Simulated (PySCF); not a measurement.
**Pu+ (plutonium, charge +1) across methods**

[Rn] 5f6 6d1, one real determinant (an excited configuration). All numbers are calculated (PySCF 2.14, scalar relativity by spin-free X2C-1e, in cc-pVDZ-X2C (9s8p6d4f1g, 100 functions)).

```csv
method,E (hartree),mean ε 6p β (eV),mean ε 5f α (eV),mean ε 6d α (eV),Σ⟨r²⟩ (bohr²),⟨S²⟩
LDA,-29557.75,-26.222,-8.097,-6.836,69.93,15.752
PBE,-29574.85,-25.827,-7.969,-6.825,69.94,15.752
PBE0,-29574.08,-27.263,-9.606,-7.639,69.31,15.753
r2SCAN,-29574.03,-26.212,-7.995,-7.028,69.37,15.753
```

Q: Estimate the same row for UHF.

A: E (hartree) = -29565.96251; mean ε 6p β (eV) = -30.325; mean ε 5f α (eV) = -13.925; mean ε 6d α (eV) = -9.678; Σ⟨r²⟩ (bohr²) = 68.82; ⟨S²⟩ = 15.757.

⟨L²⟩ = 18.04 against 30 for a pure H term, so this real determinant mixes terms. Spin-orbit coupling, absent here, splits the open shell strongly.
